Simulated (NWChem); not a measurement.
System meant: Al$_{2}$H$_{2}$Br$_{4}$; SMILES of its parts [Br][AlH][Br].[Br][AlH][Br]

NWChem input:

```
start job
memory heap 200 mb stack 900 mb global 1100 mb
geometry units angstroms noautoz
  Al     0.000000     1.287083     0.000000
  Al     0.000000    -1.287083     0.000000
  H      0.000000     0.000000     1.164455
  Br     1.985054     2.319437     0.000000
  Br    -1.985054     2.319437     0.000000
  H      0.000000     0.000000    -1.164455
  Br     1.985054    -2.319437     0.000000
  Br    -1.985054    -2.319437     0.000000
end
basis spherical
  Al library def2-svp
  H library def2-svp
  Br library def2-svp
end
dft
  xc b3lyp
  iterations 4
  semidirect filesize 400000000
  mulliken
end
task dft energy
```

End of the output:

```
    Atom       Charge   Shell Charges
 -----------   ------   -------------------------------------------------------
    1 Al  13    12.86   2.00  1.93  0.56  0.23  5.81  0.97  0.88  0.48
    2 Al  13    12.86   2.00  1.93  0.56  0.23  5.81  0.97  0.88  0.48
    3 H    1     1.06   0.65  0.39  0.02
    4 Br  35    35.04   2.00  2.00  1.96  1.13  0.71  5.99  5.81  2.47  2.95  7.84  2.04  0.15
    5 Br  35    35.04   2.00  2.00  1.96  1.13  0.71  5.99  5.81  2.47  2.95  7.84  2.04  0.15
    6 H    1     1.06   0.65  0.39  0.02
    7 Br  35    35.04   2.00  2.00  1.96  1.13  0.71  5.99  5.81  2.47  2.95  7.84  2.04  0.15
    8 Br  35    35.04   2.00  2.00  1.96  1.13  0.71  5.99  5.81  2.47  2.95  7.84  2.04  0.15

 center of mass
 --------------
 x =   0.00000000 y =   0.00000000 z =   0.00000000

 moments of inertia (a.u.)
 ------------------
        6470.278381202436           0.000000000000           0.000000000000
           0.000000000000        4507.960271995779           0.000000000000
           0.000000000000           0.000000000000       10958.718275788047

     Multipole analysis of the density
     ---------------------------------

     L   x y z        total         alpha         beta         nuclear
     -   - - -        -----         -----         ----         -------
     0   0 0 0     -0.000000    -84.000000    -84.000000    168.000000

     1   1 0 0     -0.000000     -0.000000     -0.000000      0.000000
     1   0 1 0      0.000000      0.000000      0.000000      0.000000
     1   0 0 1      0.000000      0.000000      0.000000      0.000000

     2   2 0 0    -77.220926  -1023.619835  -1023.619835   1970.018744
     2   1 1 0      0.000000      0.000000      0.000000      0.000000
     2   1 0 1      0.000000      0.000000      0.000000      0.000000
     2   0 2 0    -78.092285  -1460.760888  -1460.760888   2843.429492
     2   0 1 1     -0.000000     -0.000000     -0.000000      0.000000
     2   0 0 2    -71.887429    -40.785919    -40.785919      9.684408

 ------------------------------------------------------------------------
 dft energy failed                                                                                  0
 ------------------------------------------------------------------------
 ------------------------------------------------------------------------
  current input line :
    24: task dft energy
 ------------------------------------------------------------------------
 ------------------------------------------------------------------------
 This type of error is most commonly associated with calculations not reaching convergence criteria
 ------------------------------------------------------------------------
 For more information see the NWChem manual at https://nwchemgit.github.io

0:dft energy failed:Received an Error in Communication
```

Question: Can this run be used? If not, why, and what is the fix?

Answer: The run did not converge; its last values are not results. Cause: the SCF was allowed too few iterations. This input runs:
```
start job
memory heap 200 mb stack 900 mb global 1100 mb
geometry units angstroms noautoz
  Al     0.000000     1.287083     0.000000
  Al     0.000000    -1.287083     0.000000
  H      0.000000     0.000000     1.164455
  Br     1.985054     2.319437     0.000000
  Br    -1.985054     2.319437     0.000000
  H      0.000000     0.000000    -1.164455
  Br     1.985054    -2.319437     0.000000
  Br    -1.985054    -2.319437     0.000000
end
basis spherical
  * library def2-svp
end
dft
  xc b3lyp
  iterations 150
  semidirect filesize 400000000
  mulliken
end
task dft energy
```
It converges to -10781.71939 Ha (B3LYP/def2-SVP).
